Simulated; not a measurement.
`CCCBr` + CH₃NH₂ → `CCCNC` + HBr  (substitution at a C–Br bond)

Isolated molecules relaxed with PBE0-D4/def2-TZVP; ΔE leaves out vibrations. CCSD(T)/CBS adds triple-zeta CCSD(T) − MP2 to the extrapolated MP2 energy (def2 sets, frozen cores). Functionals use def2-TZVPP. B3LYP here is the variant with VWN-RPA as its local correlation; programs differ in this. For Br outer-core shells are correlated without core-valence functions, which leaves a few kJ/mol of doubt a bond. Scalar relativity is left out up to krypton. Each species was taken in one conformer, which may not be the lowest.

`CCCBr`:

Cartesian coordinates in Å:
```
C -0.357 0.133 1.247
C 0.313 0.561 -0.045
C 0.038 -0.349 -1.218
Br 0.796 -2.132 -0.974
H 0.000 -0.848 1.567
H -0.151 0.845 2.047
H -1.442 0.070 1.125
H 1.394 0.650 0.096
H -0.045 1.557 -0.335
H -1.029 -0.510 -1.372
H 0.483 0.022 -2.138
```

CH₃NH₂:

Z-matrix (Å, degrees):
```
C
N 1 1.453
H 1 1.092 2 109.4
H 1 1.100 2 115.4 3 -121.6
H 1 1.092 2 109.4 3 116.8
H 2 1.012 1 110.6 3 62.6
H 2 1.012 1 110.6 3 -179.3
```

`CCCNC`:

Z-matrix (Å, degrees):
```
C
C 1 1.518
H 1 1.094 2 110.9
H 1 1.091 2 110.7 3 -119.1
H 1 1.092 2 111.4 3 120.0
C 2 1.522 1 113.2 3 61.2
H 2 1.095 1 110.3 3 -59.8
H 2 1.095 1 109.9 3 -175.9
N 6 1.451 2 112.7 1 60.3
H 6 1.095 2 108.7 1 -58.9
H 6 1.105 2 108.8 1 -174.9
C 9 1.446 6 114.0 2 75.0
H 9 1.010 6 109.6 2 -161.7
H 12 1.104 9 113.7 6 51.5
H 12 1.093 9 110.4 6 -69.3
H 12 1.092 9 109.6 6 172.9
```

HBr:

Cartesian coordinates in Å:
```
Br -0.538 -0.392 -0.248
H 0.538 0.392 0.248
```

Task: Is it downhill or uphill in electronic energy at CCSD(T)/CBS, and by how much? (An estimate is asked.)

Result: the program gave: Uphill: ΔE = +4.0 kcal/mol.

Task: What do these levels give: B3LYP-D4, ωB97X-V, ωB97M-V, MP2/def2-TZVPP, SCS-MP2/def2-TZVPP, HF/CBS(def2)? (Best estimate.)

Result: Computed: B3LYP-D4 3.5, ωB97X-V 2.9, ωB97M-V 3.1, MP2/def2-TZVPP 4.0, SCS-MP2/def2-TZVPP 4.1, HF/CBS(def2) 4.2 kcal/mol.

Largest T1 diagnostic among the species: 0.009.

The D4 term adds −1.0 kcal/mol with B3LYP and −0.6 kcal/mol with PBE0; it sums over pairs of atoms, weighted by their polarisabilities, and B3LYP, whose exchange is more repulsive, gets the larger term.

Wall-clock times of runs on species here (2 to 16 atoms): PBE0-D4/def2-TZVPP single point (4 runs), 0.5 to 3.2 s each; B3LYP-D4/def2-TZVPP single point (4 runs), 0.55 to 6 s each; wB97X-V/def2-TZVPP single point (4 runs), 1.1 to 8 s each; wB97M-V/def2-TZVPP single point (4 runs), 1.5 to 12 s each; PBE0-D4/def2-TZVP vibrational analysis (3 runs), 3.5 s to 2.6 min each; CCSD(T)/def2-TZVPP single point (4 runs), 0.89 s to 5.9 min each. They ran on 2 to 4 threads of various AMD EPYC, Arm Neoverse and Intel Xeon processors (where recorded). Some hosts were shared with other jobs. The program was a development build.
